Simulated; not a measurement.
Values are calculated unless marked as measured or tabulated.
Fm4+, 96 electrons, occupied as [Rn] 5f10 (the NIST ground configuration). Level of theory: scalar-relativistic Kohn-Sham, SCAN, spin-polarised, spherical densities, finite nucleus; open shells are filled with parallel spins first (spin-orbit coupling, left out, can overturn this in heavy ions); meta-GGA in the generalised Kohn-Sham scheme; Fermi nuclear charge, rms radius 5.89 fm (estimated from 0.836 A^(1/3) + 0.57 fm) (a radial shooting solver on a logarithmic mesh with Libxc functionals).

Unscreened Slater integrals over Kohn-Sham orbitals (hartree). They are taken over the spin-up orbitals.

\begin{tabular}{lr}
integral & value \\ \hline
F0(5f,5f) & 0.89189 \\
F2(5f,5f) & 0.44700 \\
F4(5f,5f) & 0.29349 \\
F6(5f,5f) & 0.21611 \\
F0(5f,6p) & 0.68280 \\
F2(5f,6p) & 0.29500 \\
G2(5f,6p) & 0.17882 \\
G4(5f,6p) & 0.13482 \\
F0(5f,6s) & 0.78856 \\
G3(5f,6s) & 0.23608 \\
F0(6p,6p) & 0.59684 \\
F2(6p,6p) & 0.32980 \\
F0(6p,6s) & 0.65068 \\
G1(6p,6s) & 0.40267 \\
F0(6s,6s) & 0.73166 \\
\end{tabular}

Derived for the open shells (J is the average intra-shell exchange parameter used in DFT+U). 5f: F4/F2 = 0.657, F6/F2 = 0.483, J = (286 F2 + 195 F4 + 250 F6)/6435 = 0.03716 hartree.

Time and hardware: the run behind this took 0.3 s (wall time) on one thread (processor not recorded).
